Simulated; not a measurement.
The numbers below are computed, except where a source is named.
Ionisation of the astatine ion At2+, [Hg] 6p3, to At3+, [Hg] 6p2, under several functionals. Scalar-relativistic Kohn-Sham, spin-polarised, spherical densities, finite nucleus; open shells are filled with parallel spins first (spin-orbit coupling, left out, can overturn this in heavy ions); a radial shooting solver on a logarithmic mesh with Libxc functionals.

| functional | E(At2+) (hartree) | Exc (hartree) | IE (eV) | -e(HOMO) (eV) | <r> HOMO (bohr) | IE error (eV) |
|---|---|---|---|---|---|---|
| RPBE | -22859.5498 | -411.1361 | 28.466 | 23.989 | 2.343 | +1.886 |
| SOGGA | -22852.3452 | -403.9426 | 28.474 | 23.981 | 2.340 | +1.894 |
| BP86 | -22861.3755 | -412.9418 | 28.606 | 24.094 | 2.340 | +2.026 |
| MS2 meta-GGA | -22858.4237 | -409.0996 | 28.725 | 24.347 | 2.333 | +2.145 |
| OLYP | -22866.7082 | -418.5564 | 28.436 | 23.933 | 2.329 | +1.856 |
| PBE | -22858.9295 | -410.5074 | 28.505 | 24.017 | 2.343 | +1.925 |
| B86b exchange with PBE correlation | -22860.4511 | -412.0239 | 28.520 | 24.030 | 2.343 | +1.940 |
| LDA (Slater exchange, Perdew-Zunger correlation) | -22846.9707 | -398.6062 | 28.624 | 24.092 | 2.341 | +2.044 |
| SCAN | -22862.4511 | -412.1592 | 29.037 | 24.591 | 2.330 | +2.457 |

NIST Atomic Spectra Database: 26.58 eV (semi-empirical). Closest: OLYP. The Delta-SCF values span 0.60 eV, the total energies 19.74 hartree. The highest occupied level is 6p. Open shells are spherical and high-spin; term and fine-structure splittings are not resolved. Spin-orbit splitting is averaged out at the scalar-relativistic level.

Timing: 18 timed runs behind this took 0.27 to 0.38 s of wall time each (median 0.31 s), on one thread (processor not recorded).
